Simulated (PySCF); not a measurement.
C3H5FO2, SMILES C[C@H](F)C(=O)O. Heavy atoms are numbered as in [CH3:1][C@H:2]([F:3])[C:4](=[O:5])[OH:6]. Hydrogens are named by the atom that carries them.

Geometry optimised at PBE0-D3(BJ)/def2-SVP. One conformer was computed; it need not be the lowest.

The numbers are results of PBE/pcSseg-1 (PySCF), not measurements.

GIAO shieldings, no solvent; atoms alike by connectivity are averaged. δ = σ(ref) − σ: ¹³C against TMS (σ = 182.0 ppm); ¹⁹F against CFCl3 (σ = 133.6 ppm); ¹⁷O against H2O (σ = 334.3 ppm); ¹H against TMS (σ = 31.49 ppm), references at their B3LYP-D3(BJ)/def2-TZVP geometries, non-relativistic.

Computed chemical shifts:
```
nucleus     atoms  count  δ (ppm)
-------  --------  -----  -------
¹³C            C4      1    175.4
¹³C       C2 (CH)      1     92.2
¹³C      C1 (CH3)      1     23.1
¹⁹F            F3      1   -242.9
¹⁷O            O5      1    413.6
¹⁷O       O6 (OH)      1    227.3
¹H        H on O6      1     6.11
¹H        H on C2      1     5.35
¹H        H on C1      3     1.84
```
